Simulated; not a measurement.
Breaking the C2–H3 bond in C2H6Sn (SMILES [CH3][Sn][CH3]) (multiplicity 1 held, fragments rigid). Energies count from the point at 1.094 Å.
Geometry at that point (charge 0, multiplicity 1):
```xyz
9

Sn     0.110    -0.056     0.412
C      0.489     1.545    -1.069
H     -0.468     1.938    -1.424
H      1.007     1.119    -1.933
H      1.082     2.363    -0.664
C     -1.055    -1.256    -1.038
H     -0.426    -1.481    -1.904
H     -1.901    -0.663    -1.396
H     -1.426    -2.188    -0.614
```

R- and RO- levels are restricted; in cc, def2 and unpolarised 6-31G sets they are followed outwards from rest. U- levels take the lowest unrestricted solution at each point, which mixes spins at long bonds. Curves can end on different states.

Cores are frozen in the correlated methods. Filled d and f shells under p-block atoms count as core.

The values were computed with an electronic-structure code (Gaussian orbitals). Each number belongs to the level named beside it. In def2 rows elements past Kr take small-core potentials, without spin–orbit coupling.

### Question
One of these levels gives 354.3 kJ/mol for the energy at R = 3.500 Å. Which one is it?
(A) R-CCSD/def2-SVP
(B) U-MP2/def2-SVP
(C) U-HF/def2-SVP
(D) R-SCS-MP2/def2-SVP

### Answer
C, U-HF/def2-SVP. The others give 447.8 (U-MP2/def2-SVP), 582.7 (R-SCS-MP2/def2-SVP), 499.2 (R-CCSD/def2-SVP). With the bond stretched this far, restricted CCSD ends too high, as does restricted SCS-MP2: this is a failure of these methods on a closed-shell reference, not the bond's true energy.

Doubts at one or more of the structures used: a spin-contaminated determinant (U-HF/def2-SVP, U-MP2/def2-SVP); a restricted determinant that unrestricted orbitals would lower (R-SCS-MP2/def2-SVP, R-CCSD/def2-SVP); other coupled-cluster roots lie near (R-CCSD/def2-SVP); T1 above 0.05 (R-CCSD/def2-SVP).

The program is an electronic-structure code.
